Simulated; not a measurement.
Results of a calculation; reference values are marked as such.
The mean radii <r> (bohr) of the occupied orbitals of an atom or ion are listed with their occupations. Code: a radial shooting solver on a logarithmic mesh with Libxc functionals. Model: Dirac Kohn-Sham, PBE, spin-unpolarised, spherical densities, finite nucleus; Fermi nuclear charge, rms radius of each element as measured or else 0.836 A^(1/3) + 0.57 fm.

orbital  occ.      <r>
1s1/2       2  0.01181
2s1/2       2  0.04866
2p1/2       2  0.03877
2p3/2       4  0.05031
3s1/2       2   0.1274
3p1/2       2   0.1188
3p3/2       4   0.1394
3d3/2       4   0.1196
3d5/2       6   0.1255
4s1/2       2   0.2746
4p1/2       2   0.2712
4p3/2       4   0.3103
4d3/2       4   0.3037
4d5/2       6   0.3148
4f5/2       6   0.2970
4f7/2       8   0.3023
5s1/2       2   0.5569
5p1/2       2   0.5726
5p3/2       4   0.6547
5d3/2       4   0.7142
5d5/2       6   0.7423
6s1/2       2    1.233
6p1/2       2    1.375
6p3/2       4    1.668
5f5/2       6    1.066
5f7/2       7    1.112
7s1/2       1    3.461

Name the element and its charge. Open shells, if any, fill j = l - 1/2 first.

Answer. Z = 101, mendelevium, charge +1: Md+ in [Rn] 5f13 7s1. The 1s radius gives Z: for a bare nucleus <r> = (2 gamma + 1)/(2Z) with gamma = sqrt(1 - (Z/c)^2), 0.01164 bohr for Z = 101, and screening makes it slightly larger (0.01181 here). The occupations add up to 100, and the charge is Z minus that.

Timing: the calculation behind this took 0.28 s (wall time) on one thread (processor not recorded).
